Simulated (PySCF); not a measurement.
C4H11As, charge -1, doublet, at the geometry of the source list (a state made from the parent by changing its charge; the spin is typed, not shown lowest) (in this run its highest filled SCF level lies above zero, so its values depend strongly on the basis, on diffuse functions most of all); REVPBE/STO-3G (PySCF).

Here is a job for PySCF.
```python
from pyscf import gto, scf, dft

mol = gto.Mole()
mol.atom = '''
    C    -0.08740000    1.16880000    0.76160000
    C     0.00820000   -0.09490000   -0.08360000
    C    -0.10500000   -1.32450000    0.81330000
    C    -1.10940000   -0.10710000   -1.12230000
    As    1.77300000   -0.19690000   -1.06620000
    H    -1.03760000    1.20090000    1.29690000
    H    -0.02260000    2.05890000    0.13380000
    H     0.71770000    1.20280000    1.49660000
    H    -0.02570000   -2.24060000    0.22260000
    H    -1.05540000   -1.33510000    1.34390000
    H     0.69840000   -1.32720000    1.55240000
    H    -1.06060000   -1.01630000   -1.72710000
    H    -1.01950000    0.75420000   -1.78950000
    H    -2.08880000   -0.06700000   -0.64170000
    H     1.81890000    1.27520000   -1.36110000
    H     2.59580000    0.04890000    0.17040000
'''
mol.basis = 'sto-3g'
mol.charge = -1
mol.spin = 1
mol.verbose = 4
mol.build()

mf = dft.UKS(mol)
mf.xc = 'revpbe'
mf.grids.atom_grid = (99, 590)
mf.grids.prune = None
mf.kernel()
```

What the program printed (banner, timings and long lists left out):

```
PySCF version 2.14.0

[INPUT] verbose = 4
[INPUT] num. atoms = 16
[INPUT] num. electrons = 69
[INPUT] charge = -1
[INPUT] spin (= nelec alpha-beta = 2S) = 1
[INPUT] symmetry False subgroup None
[INPUT] Mole.unit = angstrom
[INPUT] Symbol           X                Y                Z      unit          X                Y                Z       unit  Magmom
[INPUT]  1 C     -0.087400000000   1.168800000000   0.761600000000 AA   -0.165162063287   2.208711894392   1.439215416469 Bohr   0.0
[INPUT]  2 C      0.008200000000  -0.094900000000  -0.083600000000 AA    0.015495754221  -0.179335009221  -0.157981104014 Bohr   0.0
[INPUT]  3 C     -0.105000000000  -1.324500000000   0.813300000000 AA   -0.198421243079  -2.502942251986   1.536914257109 Bohr   0.0
[INPUT]  4 C     -1.109400000000  -0.107100000000  -1.122300000000 AA   -2.096462162592  -0.202389667941  -2.120839629599 Bohr   0.0
[INPUT]  5 As     1.773000000000  -0.196900000000  -1.066200000000 AA    3.350484418854  -0.372087073927  -2.014825994011 Bohr   0.0
[INPUT]  6 H     -1.037600000000   1.200900000000   1.296900000000 AA   -1.960779826849   2.269372102990   2.450785810948 Bohr   0.0
[INPUT]  7 H     -0.022600000000   2.058900000000   0.133800000000 AA   -0.042707810415   3.890757117867   0.252845355467 Bohr   0.0
[INPUT]  8 H      0.717700000000   1.202800000000   1.496600000000 AA    1.356256439600   2.272962582627   2.828164118024 Bohr   0.0
[INPUT]  9 H     -0.025700000000  -2.240600000000   0.222600000000 AA   -0.048565961401  -4.234120354700   0.420653035328 Bohr   0.0
[INPUT] 10 H     -1.055400000000  -1.335100000000   1.343900000000 AA   -1.994416951866  -2.522973348907   2.539602938803 Bohr   0.0
[INPUT] 11 H      0.698400000000  -1.327200000000   1.552400000000 AA    1.319784725396  -2.508044512523   2.933610835775 Bohr   0.0
[INPUT] 12 H     -1.060600000000  -1.016300000000  -1.727100000000 AA   -2.004243527714  -1.920528660395  -3.263745989736 Bohr   0.0
[INPUT] 13 H     -1.019500000000   0.754200000000  -1.789500000000 AA   -1.926575783994   1.425231443147  -3.381664899909 Bohr   0.0
[INPUT] 14 H     -2.088800000000  -0.067000000000  -0.641700000000 AA   -3.947259928992  -0.126611650346  -1.212637254133 Bohr   0.0
[INPUT] 15 H      1.818900000000   1.275200000000  -1.361100000000 AA    3.437222847971   2.409778754045  -2.572106228146 Bohr   0.0
[INPUT] 16 H      2.595800000000   0.048900000000   0.170400000000 AA    4.905351074146   0.092407607491   0.322009331626 Bohr   0.0

nuclear repulsion = 368.309167016023
number of shells = 31
number of NR pGTOs = 147
number of NR cGTOs = 49
basis = sto-3g
ecp = {}

******** <class 'pyscf.dft.uks.UKS'> ********
method = UKS
initial guess = minao
damping factor = 0
level_shift factor = 0
DIIS = <class 'pyscf.scf.diis.CDIIS'>
diis_start_cycle = 1
diis_space = 8
diis_damp = 0
SCF conv_tol = 1e-09
SCF conv_tol_grad = None
SCF max_cycles = 50
direct_scf = True
direct_scf_tol = 1e-13
number electrons alpha = 35  beta = 34
XC library pyscf.dft.libxc version 7.1.2
    S. Lehtola, C. Steigemann, M. J. T. Oliveira, and M. A. L. Marques,  SoftwareX 7, 1–5 (2018)
XC functionals = revpbe
    Y. Zhang and W. Yang,  Phys. Rev. Lett. 80, 890 (1998)
    J. P. Perdew, K. Burke, and M. Ernzerhof,  Phys. Rev. Lett. 77, 3865 (1996)
    J. P. Perdew, K. Burke, and M. Ernzerhof,  Phys. Rev. Lett. 78, 1396 (1997)
radial grids:
    Treutler-Ahlrichs [JCP 102, 346 (1995); DOI:10.1063/1.469408] (M4) radial grids

becke partition: Becke, JCP 88, 2547 (1988); DOI:10.1063/1.454033
pruning grids: None
grids dens level: 3
symmetrized grids: False
atomic radii adjust function: <function treutler_atomic_radii_adjust>
User specified grid scheme (99, 590)
small_rho_cutoff = 0
Set gradient conv threshold to 3.16228e-05
tot grids = 934560
init E= -2364.95309414672

cycle= 1 E= -2367.00469251392  delta_E= -2.05  |g|= 0.507  |ddm|=  3.6
cycle= 2 E= -2366.95227003108  delta_E= 0.0524  |g|= 0.538  |ddm|= 3.38
cycle= 3 E= -2367.20190186971  delta_E= -0.25  |g|= 0.158  |ddm|= 3.11
cycle= 4 E= -2367.21938001454  delta_E= -0.0175  |g|= 0.0388  |ddm|= 0.402
cycle= 5 E= -2367.22059748004  delta_E= -0.00122  |g|= 0.0108  |ddm|= 0.116
cycle= 6 E= -2367.22069822085  delta_E= -0.000101  |g|= 0.00372  |ddm|= 0.0487
cycle= 7 E= -2367.22070754157  delta_E= -9.32e-06  |g|= 0.00103  |ddm|= 0.00784
cycle= 8 E= -2367.22070856404  delta_E= -1.02e-06  |g|= 0.000181  |ddm|= 0.00346
cycle= 9 E= -2367.22070859865  delta_E= -3.46e-08  |g|= 5.65e-05  |ddm|= 0.000728
cycle= 10 E= -2367.22070860146  delta_E= -2.8e-09  |g|= 3.12e-05  |ddm|= 0.000198
cycle= 11 E= -2367.22070860212  delta_E= -6.68e-10  |g|= 6e-06  |ddm|= 7.89e-05
Extra cycle  E= -2367.22070860212  delta_E= -4.55e-13  |g|= 7.19e-06  |ddm|= 3.08e-05
converged SCF energy = -2367.22070860212  <S^2> = 0.7510697  2S+1 = 2.0010694
```
